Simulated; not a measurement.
`BCCCO` + CH₃OH → `COCCO` + `BC`  (substitution at a C–C bond)

Program: an electronic-structure code. Geometries: PBE0-D4/def2-TZVP. ΔE: electronic, gas phase. CCSD(T)/CBS adds triple-zeta CCSD(T) − MP2 to the extrapolated MP2 energy (def2 sets, frozen cores). This one scheme is used for every species. DFT in def2-TZVPP. One conformer a species, not always the lowest.

```tsv
level	ΔE (kcal/mol)
B2PLYP	1.7
MP2/def2-QZVPP	4.0
SCS-MP2/def2-QZVPP	3.2
CCSD/CBS(def2)	3.4
```

Q: What does CCSD(T)/CBS give? (Estimate.)

A: The calculation gave: +3.5 kcal/mol. The listed levels differ from it by -1.8, 0.5, -0.3, -0.1 kcal/mol.

Largest T1 diagnostic among the species: 0.010.

In def2-TZVPP, CCSD(T) changes the Hartree–Fock value by +2.2 kcal/mol (the triples alone add +0.0 kcal/mol) and MP2 changes it by +3.0 kcal/mol.

CCSD(T)/CBS has its own doubt, a few kJ/mol and more with outer-core shells, so smaller differences from it don't rank the levels.

Wall times of runs on species here: CCSD(T)/def2-QZVPP single point (2 runs), 6.5 to 87 s each. They ran on 2 threads (processor not recorded), plus one NVIDIA H100 GPU for one of the runs. Some shared GPUs; development build.
